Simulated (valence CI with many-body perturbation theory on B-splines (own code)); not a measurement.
The numbers below are computed, except where a source is named.
## A CI+MBPT run for Sg⁷³⁺

Level of theory: valence CI with perturbative core correlation (CI+MBPT): five valence electrons over a frozen Dirac-Fock core [Ar] 3d10, a basis of 6 s, 6 p, 5 d, 3 f, 1 g functions for each j, with the one-electron correlation potential Σ1 (screened to all orders), the two-electron term Σ2, the three-electron term Σ3, Breit, model QED; selected single and double excitations, second order for the rest, scaled by the run's own slope (own B-spline code, finite nucleus).

Command, and the settings that its task file holds:

```sh
python run_cv.py task.json out
```

```
atom Sg  Z=106  mass_number=269  rms_radius_fm=5.9666
core [Ar] 3d10
valence 4s2 4p3
avg = 1
basis = S
breit = 1
cap = 10000
capref = 1200
cscale = 1
de = 0.0
dress = 0
eps = 2e-08
extrap = 1
h = 0.27
hh = 1
l2 = 3
lcore = 6
maxit = 60
n2 = 5
natural = 1
nlev = 20
nno = [3, 3, 3, 2, 1]
nroot = 26
nsp = [3, 3, 2, 1, 0]
pt2 = 1
qed = 1
rpa = 1
s1 = 2
s2 = 1
s3 = 1
screen = 1
tol = 2e-05
whole = 1
```

It took 29 s on 1 thread of Arm Neoverse V2, with other jobs on the host.

Log. The first blocks belong to the next ion, which gives the ionisation energy. Fields: 2J, parity (1 odd), roots, reference size, generating configurations, candidates as configurations/state functions, variational space P, stored matrix elements, Davidson steps; e2 is the range of second-order energies in hartree. The first line gives the box (bohr), its intervals, the orbitals and the steps of their self-consistent field. Window is the range of levels sought, series limit the energy at which the first omitted orbital would enter, core excitation an estimate of the first excitation out of the core, left out the lowest levels not solved, and shifts from estimates the range by which levels moved from their first estimate, all in cm⁻¹.

```
rmax 1.5 intervals 54 orbitals 36 references ['4s2 4p3', '4s2 4p2 4d', '4s 4p4', '4s2 4p2 4f', '4s2 4p 4d2'] scf 3 t 1.0
2J=0 par=0 roots 2 ref 22 generators 5 cand 2465/3814 P 718/1000 nnz 0 it 0
2J=0 par=0 roots 2 ref 22 generators 8 cand 2462/4106 P 1155/1701 nnz 0 it 5
   second order: generators 11 cand 3627/6633 e2 -0.00002 -0.00001
reference levels 478, estimated 86, window 8786475 1/cm; series limit 20508725, core excitation 29635595
2J=3 par=1 roots 4 ref 38 generators 8 cand 6421/55373 P 921/3550 nnz 1.3e+06 it 4
2J=3 par=1 roots 4 ref 38 generators 17 cand 9507/99458 P 2014/9990 nnz 9.6e+06 it 5
   second order: generators 25 cand 10538/126000 e2 -0.00079 -0.00011
2J=3 par=0 roots 7 ref 72 generators 10 cand 6944/60464 P 900/3588 nnz 1.4e+06 it 5
2J=3 par=0 roots 7 ref 72 generators 25 cand 11841/129069 P 2033/9993 nnz 8.4e+06 it 8
   second order: generators 36 cand 12677/154264 e2 -0.00172 -0.00042
2J=5 par=0 roots 7 ref 80 generators 9 cand 6749/66324 P 840/3597 nnz 1.4e+06 it 5
2J=5 par=0 roots 7 ref 80 generators 28 cand 13471/183161 P 1933/9989 nnz 8.6e+06 it 9
   second order: generators 37 cand 13092/196597 e2 -0.00202 -0.00096
2J=5 par=1 roots 4 ref 39 generators 7 cand 6289/56797 P 814/3540 nnz 1.4e+06 it 4
2J=5 par=1 roots 4 ref 39 generators 18 cand 9685/127180 P 1859/9992 nnz 9.2e+06 it 5
   second order: generators 31 cand 13687/210085 e2 -0.00108 -0.00052
2J=1 par=1 roots 3 ref 23 generators 7 cand 5389/27685 P 1156/3527 nnz 1.2e+06 it 4
2J=1 par=1 roots 3 ref 23 generators 13 cand 8043/51688 P 2713/9998 nnz 8.2e+06 it 5
   second order: generators 26 cand 9810/69713 e2 -0.00011 -0.00005
2J=7 par=1 roots 2 ref 31 generators 4 cand 4529/43933 P 830/3526 nnz 1.4e+06 it 5
2J=7 par=1 roots 2 ref 31 generators 11 cand 9502/126338 P 1755/9999 nnz 1e+07 it 5
   second order: generators 26 cand 14002/229469 e2 -0.00052 -0.00015
2J=1 par=0 roots 5 ref 43 generators 9 cand 7226/40010 P 1141/3549 nnz 1.2e+06 it 4
2J=1 par=0 roots 5 ref 43 generators 21 cand 10679/68016 P 2656/9997 nnz 7.7e+06 it 5
   second order: generators 32 cand 11051/75748 e2 -0.00045 -0.00016
2J=7 par=0 roots 4 ref 65 generators 10 cand 8767/103830 P 738/3586 nnz 1.6e+06 it 4
2J=7 par=0 roots 4 ref 65 generators 16 cand 11268/161395 P 1672/9999 nnz 9.4e+06 it 5
   second order: generators 31 cand 13018/209919 e2 -0.00320 -0.00107
2J=9 par=0 roots 2 ref 43 generators 6 cand 6319/68509 P 845/3560 nnz 1.5e+06 it 5
2J=9 par=0 roots 2 ref 43 generators 14 cand 9384/115248 P 1825/9999 nnz 9.3e+06 it 5
   second order: generators 26 cand 11615/167972 e2 -0.00139 -0.00061
left out: unestimated 12744640, estimated 9909463, shifts from estimates -106 to 6
operators 1.5
```

The Davidson iterations converged. The settings are bad on purpose, so the numbers may not be properties of the ion.

The last digits are not significant, and no measured levels were compared; by estimate large intervals hold to a few tenths of a per cent, small ones and those within an open d or f shell to about a per cent. Among the levels kept, up to 440 cm⁻¹ of a level comes from second order outside the variational space, and about a tenth of that is noise between levels of different J, which matters for small intervals.

```
Valence energy                            : -1195.375 hartree
Ionisation energy                         : 5683.1 eV (NIST: 5680 ± 90 eV (theoretical))
Reference configurations for the orbitals : 4s2 4p3, 4s2 4p2 4d, 4s 4p4, 4s2 4p2 4f, 4s2 4p 4d2
Radial orbitals                           : 36
Box radius                                : 1.549 bohr
Largest variational space                 : 9999
Lowest levels                             : (4s^2 4p1/2^2 4p3/2) J=3/2 0.00, (4s^2 4p1/2^2 4d3/2) J=3/2 274.12, (4s^2 4p1/2^2 4d5/2) J=5/2 416.70, (4s^2 4p1/2 4p3/2^2) J=3/2 675.97, (4s^2 4p1/2 4p3/2^2) J=5/2 683.50, (4s^2 4p1/2 4p3/2^2) J=1/2 695.94, (4s^2 4p1/2^2 4f5/2) J=5/2 712.45, (4s^2 4p1/2^2 4f7/2) J=7/2 756.95, (4s 4p1/2^2 4p3/2^2) J=5/2 870.52, (4s 4p1/2^2 4p3/2^2) J=1/2 896.07, (4s 4p1/2^2 4p3/2^2) J=3/2 897.68, (4s^2 4p1/2 4p3/2 4d3/2) J=5/2 [a] 947.81, (4s^2 4p1/2 4p3/2 4d3/2) J=3/2 [a] 949.56, (4s^2 4p1/2 4p3/2 4d3/2) J=1/2 [a] 949.58 eV
```

Levels are named by their leading jj configuration (3d3/2^4 stands for four electrons in 3d with j = 3/2), which in mixed levels can hold well under half, so a name can repeat and another be missing. Letters in brackets count levels of one name in rising energy.
